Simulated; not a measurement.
Reaction (ligand exchange at a Ge–C bond): `F[SiH2][CH2][GeH3]` + `CSS` → `CS[S][GeH3]` + `C[SiH2]F`

Calculated with an electronic-structure code (gas phase, PBE0-D4/def2-TZVP geometries, no zero-point term in ΔE). CCSD(T)/CBS is the MP2 limit (def2-TZVPP, def2-QZVPP) plus CCSD(T) − MP2 in def2-TZVPP, frozen cores. DFT in def2-TZVPP. B3LYP here is the variant with VWN-RPA as its local correlation; programs differ in this. HSE06 is defined as in plane-wave codes. For Ge outer-core shells are correlated without core-valence functions, which leaves a few kJ/mol of doubt a bond. Scalar relativity is left out up to krypton. Each species was taken in one conformer, which may not be the lowest.

`F[SiH2][CH2][GeH3]`:

```xyz
11

F    -0.201    1.150   -2.714
Si    0.388    0.251   -1.522
C    -0.617    0.486    0.012
Ge    0.013   -0.576    1.539
H     0.345   -1.162   -1.974
H     1.794    0.674   -1.306
H    -1.658    0.209   -0.181
H    -0.603    1.539    0.308
H    -0.892   -0.315    2.753
H     1.457   -0.183    1.893
H    -0.027   -2.073    1.192
```

`CSS`:

```xyz
7

C    -0.683   -0.655   -0.216
S    -0.470    0.883    0.701
S     1.257    1.640   -0.068
H     0.103   -1.369    0.028
H    -0.703   -0.465   -1.288
H    -1.648   -1.060    0.097
H     2.143    1.027    0.744
```

`CS[S][GeH3]`:

Cartesian coordinates in Å:
```
C 0.901 -0.474 1.685
S 1.303 -1.014 0.014
S 1.073 0.713 -1.070
Ge -1.089 0.511 -1.593
H 1.580 0.313 2.010
H 1.029 -1.351 2.324
H -0.132 -0.133 1.749
H -1.483 1.790 -2.350
H -1.280 -0.733 -2.471
H -1.902 0.378 -0.297
```

`C[SiH2]F`:

```xyz
8

C     0.974   -0.124   -0.080
Si   -0.864    0.069    0.060
F    -1.210    1.575    0.491
H     1.463    0.087    0.873
H     1.222   -1.148   -0.370
H     1.383    0.552   -0.835
H    -1.539   -0.183   -1.239
H    -1.429   -0.828    1.100
```

| level | ΔE (kJ/mol) | difference from CCSD(T)/CBS |
| --- | --- | --- |
| BLYP-D4 | -63.6 | -8.7 |
| r2SCANh-D4 | -60.7 | -5.8 |
| PBE-QIDH | -57.7 | -2.8 |
| B3LYP | -59.7 | -4.8 |
| r2SCANh | -60.3 | -5.4 |
| HSE06 | -59.0 | -4.1 |
| BHLYP | -59.1 | -4.2 |
| CAM-B3LYP | -56.1 | -1.2 |
| RPA@PBE/def2-TZVPP | -49.7 | 5.2 |
| HF/def2-SVP | -60.9 | -6.0 |
| MP2/def2-SVP | -59.3 | -4.4 |
| CCSD/def2-SVP | -56.6 | -1.7 |
| CCSD(T)/def2-SVP | -57.3 | -2.4 |
| CCSD/def2-TZVPP | -52.3 | 2.6 |
| HF/CBS(def2) | -58.9 | -4.0 |
| CCSD/CBS(def2) | -53.8 | 1.1 |
| CCSD(T)/CBS | -54.9 | 0 |

Largest T1 diagnostic among the species: 0.012.

Leaving LDA and LC-ωPBE aside and taking each functional with its dispersion term where it has one, the values, not all of them listed here, spread over 7.3 kJ/mol, from BLYP-D4 to ωB97X-V. LDA lies +3.3 kJ/mol from PBE without D4.

CCSD(T)/CBS has its own doubt, a few kJ/mol and more with outer-core shells, so smaller differences from it don't rank the levels.

Wall times of runs on species here (7 to 11 atoms): BLYP-D4/def2-TZVPP single point (4 runs), 1.6 to 2.1 s each on 2 to 4 threads; LC-wPBE/def2-TZVPP single point, 2.9 s on 4 threads; r2SCANh-D4/def2-TZVPP single point (4 runs), 3.1 to 6 s each on 2 to 4 threads; wB97X-V/def2-TZVPP single point (4 runs), 5.5 to 8.5 s each on 2 to 4 threads; MP2/def2-QZVPP single point (4 runs), 11 to 23 s each on 2 to 4 threads; PBE0-D4/def2-TZVP vibrational analysis (4 runs), 57 s to 2.3 min each on 2 to 4 threads. They ran on AMD EPYC 7R13 or Arm Neoverse V1 (where recorded). Some hosts were shared, and the program was a development build.
